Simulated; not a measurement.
Reaction (substitution at a C–O bond): `COC(=N)Cl` + `C[Si](N)(O)F` → `CO[Si](C)(N)F` + `N=C(O)Cl`

Gas-phase electronic energies from the program, PBE0-D4/def2-TZVP geometries. CBS: MP2 limit from def2 TZ/QZ plus the TZ coupled-cluster correction, frozen cores. DFT in def2-TZVPP. B3LYP here is the variant with VWN-RPA as its local correlation; programs differ in this. Each species was taken in one conformer, which may not be the lowest.

`COC(=N)Cl`:

Z-matrix (Å, degrees):
```
C
O 1 1.418
H 1 1.094 2 111.0
H 1 1.087 2 105.8 3 -118.8
H 1 1.094 2 111.0 3 122.5
C 2 1.337 1 116.1 3 -61.2
Cl 6 1.725 2 108.7 1 180.0
N 6 1.252 2 131.2 1 -0.0
H 8 1.016 6 112.8 2 0.0
```

`C[Si](N)(O)F`:

Z-matrix (Å, degrees):
```
C
Si 1 1.848
H 1 1.092 2 110.8
H 1 1.093 2 111.1 3 -120.3
H 1 1.092 2 110.7 3 120.3
N 2 1.691 1 110.6 3 63.5
O 2 1.638 1 115.0 3 -56.4
F 2 1.610 1 106.1 3 -172.5
H 6 1.006 2 121.6 1 -163.9
H 6 1.005 2 122.5 1 38.4
H 7 0.958 2 116.5 1 -92.6
```

`CO[Si](C)(N)F`:

```xyz
14

C     1.822    1.033    0.782
O     0.425    0.878    0.661
Si   -0.322   -0.438    0.060
C    -2.126   -0.055    0.099
N     0.358   -0.888   -1.436
F    -0.049   -1.718    0.986
H     2.352    0.575   -0.060
H     2.050    2.100    0.805
H     2.180    0.578    1.710
H    -2.441    0.229    1.105
H    -2.712   -0.921   -0.217
H    -2.359    0.776   -0.573
H     0.485   -1.856   -1.677
H     0.335   -0.293   -2.246
```

`N=C(O)Cl`:

Z-matrix (Å, degrees):
```
C
O 1 1.330
Cl 1 1.737 2 109.8
N 1 1.250 2 123.7 3 -180.0
H 2 0.968 1 106.1 3 180.0
H 4 1.012 1 113.2 2 -179.9
```

```json
{"level": "PBE-D4", "ΔE (kJ/mol)": "-7.7", "difference from CCSD(T)/CBS": "-4.1"}
{"level": "r2SCAN-D4", "ΔE (kJ/mol)": "-7.1", "difference from CCSD(T)/CBS": "-3.5"}
{"level": "ωB97M-V", "ΔE (kJ/mol)": "-6.4", "difference from CCSD(T)/CBS": "-2.8"}
{"level": "B2PLYP", "ΔE (kJ/mol)": "-5.6", "difference from CCSD(T)/CBS": "-2.0"}
{"level": "r2SCAN", "ΔE (kJ/mol)": "-6.8", "difference from CCSD(T)/CBS": "-3.2"}
{"level": "B3LYP", "ΔE (kJ/mol)": "-7.5", "difference from CCSD(T)/CBS": "-3.9"}
{"level": "MP2/def2-TZVPP", "ΔE (kJ/mol)": "-2.8", "difference from CCSD(T)/CBS": "0.8"}
{"level": "MP2/def2-QZVPP", "ΔE (kJ/mol)": "-2.3", "difference from CCSD(T)/CBS": "1.3"}
{"level": "SCS-MP2/def2-QZVPP", "ΔE (kJ/mol)": "-3.9", "difference from CCSD(T)/CBS": "-0.3"}
{"level": "CCSD/CBS(def2)", "ΔE (kJ/mol)": "-4.6", "difference from CCSD(T)/CBS": "-1.0"}
{"level": "CCSD(T)/CBS", "ΔE (kJ/mol)": "-3.6", "difference from CCSD(T)/CBS": "0"}
```

Largest T1 diagnostic among the species: 0.013.

In def2-TZVPP, CCSD(T) changes the Hartree–Fock value by +4.9 kJ/mol (the triples alone add +1.0 kJ/mol) and MP2 changes it by +6.4 kJ/mol.

CCSD(T)/CBS has its own doubt, a few kJ/mol and more with outer-core shells, so smaller differences from it don't rank the levels.

Wall times of runs on species here (6 to 14 atoms): PBE0-D4/def2-TZVPP single point (4 runs), 1.4 to 6.5 s each on 2 to 4 threads, plus one NVIDIA H100 GPU for one of the runs; r2SCAN-D4/def2-TZVPP single point (4 runs), 1.9 to 9 s each on 2 to 4 threads, plus one NVIDIA H100 GPU for one of the runs; B97M-V/def2-TZVPP single point (3 runs), 3.4 to 15 s each on 2 to 4 threads; MP2/def2-QZVPP single point (4 runs), 5.5 to 46 s each on 2 to 4 threads, plus one NVIDIA H100 GPU for one of the runs; PBE0-D4/def2-TZVP relaxation (4 runs), 16 to 44 s each on 2 to 4 threads, plus one NVIDIA H100 GPU for one of the runs; PBE0-D4/def2-TZVP vibrational analysis (3 runs), 58 s to 3.1 min each on 2 to 4 threads. They ran on various AMD EPYC, Arm Neoverse and Intel Xeon processors. The hosts and some GPUs were shared, and the program was a development build.
